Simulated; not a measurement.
Values are calculated unless marked as measured or tabulated.
The mean radii <r> (bohr) of the occupied orbitals of an atom or ion are listed with their occupations. Code: a radial shooting solver on a logarithmic mesh with Libxc functionals. Model: scalar-relativistic Kohn-Sham, BP86, spin-polarised, spherical densities, finite nucleus; Fermi nuclear charge, rms radius of each element as measured or else 0.836 A^(1/3) + 0.57 fm.

orbital  occ.      <r>
1s up       1  0.01457
1s down     1  0.01457
2s up       1  0.06121
2s down     1  0.06121
2p up       3  0.05639
2p down     3  0.05639
3s up       1   0.1579
3s down     1   0.1579
3p up       3   0.1611
3p down     3   0.1611
3d up       5   0.1463
3d down     5   0.1463
4s up       1   0.3439
4s down     1   0.3439
4p up       3   0.3687
4p down     3   0.3687
4d up       5   0.3842
4d down     5   0.3842
4f up       7   0.3877
4f down     7   0.3877
5s up       1   0.7317
5s down     1   0.7317
5p up       3   0.8254
5p down     3   0.8254
5d up       5   0.9956
5d down     5   0.9955
6s up       1    1.671
6s down     1    1.671
6p up       3    2.073
6p down     3    2.069
7p up       1    5.536

Name the element and its charge. Open shells, if any, are filled with parallel spins first.

Answer. Z = 88, radium, charge +1: Ra+ in [Rn] 7p1. The 1s radius gives Z: for a bare nucleus <r> = (2 gamma + 1)/(2Z) with gamma = sqrt(1 - (Z/c)^2), 0.01439 bohr for Z = 88, and screening makes it slightly larger (0.01457 here). The occupations add up to 87, and the charge is Z minus that.

The run behind this took 0.3 s of wall time on one thread (processor not recorded).
